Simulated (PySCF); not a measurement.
Ground-state electric properties of a mixed set of molecules.

All values: CAM-B3LYP/def2-SVPD (PySCF) at GFN2-xTB geometries, gas phase, one conformer each. Core orbitals are frozen in the response; Δα² is half the sum of the squared differences of the principal polarisabilities. Dipoles and anisotropies that the point group forbids are given as zero.

(1) Rank by HOMO energy, lowest first.
A. `O=C=C=C=O`
B. `S=C1[C@@](CC1)(F)C`
C. `CC[C@H](C)C(=O)F`
D. `Nc1ccccc1`
E. `c1cnc(C)cc1`
F. `CC(=O)c1csc(C)p1`

(2) Rank by HOMO–LUMO gap, lowest first.
A. `CC[C@H](C)C(=O)F`
B. `Cc1cccnc1`
C. `F[Si](F)(F)S`
D. `CC(=O)C1=CSC(C)=P1`
E. `NC1=CC=CC=C1`
F. `C[C@@]1(F)CCC1=S`

(3) Rank by polarisability anisotropy Δα, highest first.
A. `[CH3:1][C:2](=[O:3])[c:4]1[cH:5][s:6][c:7]([CH3:8])[p:9]1` with C1–C2–C4–C5 180°
B. `C[C@@]1(F)CCC1=S`
C. F3Si(SH), `F[Si](F)(F)S`
D. `O=C=C=C=O`
E. `n1cccc(c1)C`
F. `[CH3:1][O:2]/[CH:3]=[P:4]\[c:5]1[cH:6][cH:7][cH:8][s:9]1` with C1–O2–C3–P4 179°, C3–P4–C5–C6 180°

## Answers

(1) C (-10.28 eV), A (-9.74 eV), E (-8.56 eV), F (-8.23 eV), B (-7.96 eV), D (-7.12 eV).

(2) F (6.58 eV), D (7.57 eV), E (8.13 eV), B (8.92 eV), C (10.32 eV), A (10.98 eV).

(3) F (12.48 Å³), A (10.29 Å³), D (8.91 Å³), E (6.14 Å³), B (4.36 Å³), C (1.52 Å³).

All values together:

```csv
SMILES,formula,μ (D),HOMO (eV),LUMO (eV),α (Å³),Δα (Å³),electrons,α per electron (Å³)
F[Si](F)(F)S,F3HSSi,2.10,-10.13,0.19,6.31,1.52,58,0.109
Cc1cccnc1,C6H7N,2.51,-8.57,0.34,10.90,6.14,50,0.218
O=C=C=C=O,C3O2,0.00,-9.74,-0.81,6.51,8.91,34,0.191
C[C@@]1(F)CCC1=S,C5H7FS,3.28,-7.96,-1.38,11.70,4.36,62,0.189
CO/C=P\c1cccs1,C6H7OPS,2.32,-7.03,-0.37,18.38,12.48,82,0.224
Nc1ccccc1,C6H7N,1.60,-7.12,1.00,11.43,6.99,50,0.229
Cc1ccccn1,C6H7N,1.98,-8.56,0.42,10.94,6.13,50,0.219
CC(=O)c1csc(C)p1,C6H7OPS,3.23,-8.23,-0.66,17.09,10.29,82,0.208
CC[C@H](C)C(=O)F,C5H9FO,3.33,-10.28,0.70,9.41,1.26,56,0.168
```

Conformers: `[CH3:1][O:2]/[CH:3]=[P:4]\[c:5]1[cH:6][cH:7][cH:8][s:9]1` with C1–O2–C3–P4 179°, C3–P4–C5–C6 180°; `[CH3:1][C:2](=[O:3])[c:4]1[cH:5][s:6][c:7]([CH3:8])[p:9]1` with C1–C2–C4–C5 180°; `[CH3:1][CH2:2][C@H:3]([CH3:4])[C:5](=[O:6])[F:7]` with C1–C2–C3–C4 -178°, C2–C3–C5–O6 -123°.

Problem. How closely does the mean polarisability follow the number of electrons in this set?

Solution. The correlation coefficient is 0.85; α per electron runs from 0.109 to 0.229 Å³.

Cost: 9 timed runs behind this (TDDFT CAM-B3LYP/def2-SVPD; inputs of 5 to 16 atoms) took 3.9 s to 3.5 min of wall time each (median 33 s), on one thread of Arm Neoverse N1 or Arm Neoverse V1 (where recorded). Some hosts were shared, so the times are rough.
